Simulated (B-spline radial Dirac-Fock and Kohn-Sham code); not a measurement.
## Diagram lines of Ds⁹¹⁺

System: the Ds⁹¹⁺ ion, [Ar] 3d1 (predicted ground configuration).

Input file task.json (cfg lists n, l and occupation; rrms is the nuclear radius in fm):

```json
{"items": [{
  "Z": 110,
  "q": 91,
  "cfg": [[1, 0, 2], [2, 0, 2], [2, 1, 6], [3, 0, 2], [3, 1, 6], [3, 2, 1]],
  "A": 282,
  "rrms": 6.0522,
  "do": ["binding"]
}]}
```

Launch: `python xray_run.py task.json out`

Level of theory: ΔSCF Dirac-Fock with Breit, self-energy and vacuum polarisation, finite nucleus, configuration average; a B-spline atomic structure program. A line energy is the difference of two single-hole energies; the list is a selection of electric-dipole transitions between resolved j subshells. Electron correlation is not included.

```csv
line,energy (eV),wavelength (Å)
K-M3,176100.8,0.070405
K-M2,173464.4,0.071475
K-L3,155928.7,0.079513
K-L2,146135.4,0.084842
L1-M3,30956.1,0.40052
L1-M2,28319.7,0.43780
L2-M1,26917.1,0.46061
L3-M1,17123.8,0.72405
```

Values without a named source are computed, but for edge energies of neutral atoms, which are taken from tables.
